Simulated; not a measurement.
Yb III, 68 electrons, occupied as [Xe] 4f14.

Calculated with a radial shooting solver on a logarithmic mesh with Libxc functionals: Dirac Kohn-Sham, LDA (Slater exchange, Perdew-Wang correlation), spin-unpolarised, spherical densities, point nucleus.

Energy parts (hartree):
| part | energy |
|---|---|
| total | -14066.5985 |
| kinetic | 15626.5816 |
| electron-nucleus | -34906.8092 |
| Hartree | 5499.2239 |
| exchange-correlation | -285.5947 |

Orbitals (lengths in bohr, moments of r in powers of bohr; r(90%) holds 90 % of the orbital's charge):
| orbital | occ. | eigenvalue (hartree) | <r> | r(90%) | <r^4> |
|---|---|---|---|---|---|
| 1s1/2 | 2 | -2246.477 | 0.01967 | 0.0357 | 7.571e-07 |
| 2s1/2 | 2 | -380.8707 | 0.08279 | 0.129 | 0.0001158 |
| 2p1/2 | 2 | -363.4067 | 0.06874 | 0.114 | 0.00007046 |
| 2p3/2 | 4 | -324.9689 | 0.07624 | 0.124 | 0.00009818 |
| 3s1/2 | 2 | -86.23884 | 0.2165 | 0.318 | 0.004358 |
| 3p1/2 | 2 | -78.52120 | 0.2062 | 0.310 | 0.003885 |
| 3p3/2 | 4 | -70.36508 | 0.2203 | 0.330 | 0.004972 |
| 3d3/2 | 4 | -57.19362 | 0.1936 | 0.302 | 0.003448 |
| 3d5/2 | 6 | -55.41011 | 0.1979 | 0.307 | 0.003720 |
| 4s1/2 | 2 | -17.37568 | 0.4881 | 0.702 | 0.1058 |
| 4p1/2 | 2 | -14.25470 | 0.4957 | 0.723 | 0.1179 |
| 4p3/2 | 4 | -12.40101 | 0.5285 | 0.770 | 0.1521 |
| 4d3/2 | 4 | -7.26158 | 0.5538 | 0.834 | 0.2086 |
| 4d5/2 | 6 | -6.92423 | 0.5654 | 0.851 | 0.2268 |
| 5s1/2 | 2 | -2.56830 | 1.208 | 1.75 | 4.069 |
| 5p1/2 | 2 | -1.72167 | 1.362 | 2.01 | 7.039 |
| 5p3/2 | 4 | -1.49389 | 1.477 | 2.18 | 9.766 |
| 4f5/2 | 6 | -0.68648 | 0.7689 | 1.35 | 2.166 |
| 4f7/2 | 8 | -0.63785 | 0.7893 | 1.39 | 2.535 |

The highest occupied level is 4f7/2 at -17.357 eV. The density falls to 0.001 e/bohr^3 at r = 3.30 bohr. For comparison, the ionisation energy in NIST's Atomic Spectra Database is 25.05 eV (semi-empirical). In exact Kohn-Sham theory the highest level is minus the ionisation energy, but local and semilocal functionals leave it too shallow, through self-interaction and a potential that decays too fast; potentials with the right tail come closer. Summed over all electrons, <r^2> = 36.12 bohr^2, which gives a Langevin (diamagnetic) susceptibility term of -28.6 x 10^-6 cm^3/mol.

Time and hardware: the calculation behind this took 0.17 s of wall time on one thread (processor not recorded).
